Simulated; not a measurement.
Fm I, configuration [Xe] 4f14 5d10 5f12 6p6 7s2 7p2 (not the ground configuration). Calculated with a radial shooting solver on a logarithmic mesh with Libxc functionals: Dirac Kohn-Sham, PBE, spin-unpolarised, spherical densities, point nucleus; open shells are shared between the two j in proportion to 2j + 1.

X-ray form factor f0, the Fourier transform of the density (f0(0) = 100):

sin(theta)/lambda (1/angstrom),f0 (electrons)
0.05,98.065
0.1,93.912
0.15,89.395
0.2,84.894
0.25,80.387
0.3,75.935
0.4,67.647
0.5,60.594
0.6,54.749
0.8,45.760
1,39.204
1.25,33.015
1.5,28.022
2,20.406

Timing: the calculation behind this took 0.27 s of wall time on one thread (processor not recorded).
